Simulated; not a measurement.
The numbers below are computed, except where a source is named.
Pu XCII, configuration [He] 2s1 (the NIST ground configuration).

Code: a radial shooting solver on a logarithmic mesh with Libxc functionals. Model: Dirac Kohn-Sham, BLYP, spin-unpolarised, spherical densities, finite nucleus; Fermi nuclear charge, rms radius 5.8948 fm.

Energy parts (eV):
| part | energy |
|---|---|
| total | -310597.73 |
| kinetic | 425685.86 |
| electron-nucleus | -739541.07 |
| Hartree | 5601.76 |
| exchange-correlation | -2344.28 |

Orbitals (lengths in bohr, moments of r in powers of bohr; <r^-3> diverges for s and p1/2; r(max) is where P^2 peaks):
orbital,occ.,eigenvalue (eV),<r^-3>,r(max),<r^2>,<r^4>,small-component weight
1s1/2,2,-135556.2,-,0.007799,0.0002441,1.709e-07,1.35e-01
2s1/2,1,-34500.98,-,0.04581,0.003335,0.00001962,3.41e-02

The highest occupied level is 2s1/2 at -34501 eV. The density falls to 0.001 e/bohr^3 at r = 0.21 bohr. The electron density at the nucleus is 6.339e+06 e/bohr^3. Summed over all electrons, <r^2> = 0.003823 bohr^2, which gives a Langevin (diamagnetic) susceptibility term of -0.00303 x 10^-6 cm^3/mol.

The calculation behind this took 0.02 s of wall time on one thread (processor not recorded).
